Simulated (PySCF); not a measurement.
A species of formula C9H9FO2 has this rotational fingerprint, computed with PBE0/pcSseg-1 in PySCF (dipole) on a GFN2-xTB geometry, gas phase:

- Rotational constants: A = 2609, B = 435.1, C = 374.7 MHz
- Dipole components: |μa| = 1.28 D, |μb| = 1.71 D, |μc| = 0.00 D
- Inertial defect: -6.31 u·Å²
- κ: -0.95

Problem. Which candidate fits, each taken in the one conformer that was computed?
A. `[CH3:1][CH2:2][O:3][C:4](=[O:5])[c:6]1[cH:7][cH:8][c:9]([F:10])[cH:11][cH:12]1` with C1–C2–O3–C4 180°, C2–O3–C4–O5 0°, O3–C4–C6–C7 180°
B. `[CH3:1][CH2:2][O:3][C:4](=[O:5])[c:6]1[cH:7][cH:8][cH:9][cH:10][c:11]1[F:12]` with C1–C2–O3–C4 81°, C2–O3–C4–O5 0°, O3–C4–C6–C7 172°
C. `[CH3:1][CH2:2][O:3][C:4](=[O:5])[c:6]1[cH:7][cH:8][cH:9][c:10]([F:11])[cH:12]1` with C1–C2–O3–C4 180°, C2–O3–C4–O5 0°, O3–C4–C6–C7 180°
D. `[CH3:1][O:2][C@:3]1([F:4])[CH2:5][O:6][c:7]2[cH:8][cH:9][cH:10][cH:11][c:12]21` with C1–O2–C3–F4 -65°

Solution. A. It is CCOC(=O)c1ccc(F)cc1, a near-prolate asymmetric top, point group Cs. The candidates at the same level (rigid rotor, commonest isotopes):

```
               SMILES  A (MHz)  B (MHz)  C (MHz)  μa (D)  μb (D)  μc (D)  Δ (u·Å²)  point group                        rotor
CO[C@]1(F)COc2ccccc21     1584    849.0    651.5    0.35    1.49    0.70   -138.54           C1               asymmetric top
  CCOC(=O)c1cccc(F)c1     1726    532.1    408.8    0.36    0.60    0.00     -6.31           Cs               asymmetric top
    CCOC(=O)c1ccccc1F     2013    603.8    487.9    1.00    0.68    0.56    -52.26           C1               asymmetric top
  CCOC(=O)c1ccc(F)cc1     2609    435.1    374.7    1.28    1.71    0.00     -6.31           Cs  near-prolate asymmetric top
```

`CO[C@]1(F)COc2ccccc21` has B 95 % too high; `CCOC(=O)c1ccccc1F` has B 39 % too high; `CCOC(=O)c1cccc(F)c1` has A 34 % too low. In the right answer the mirror of this Cs structure is the ab plane, so μc vanishes by symmetry. No structure here is proved a minimum.

Time and hardware: 4 timed runs behind this (PBE0/pcSseg-1 NMR shielding; inputs of 21 atoms) needed 63 to 86 s of wall time each, on one thread (processor not recorded).
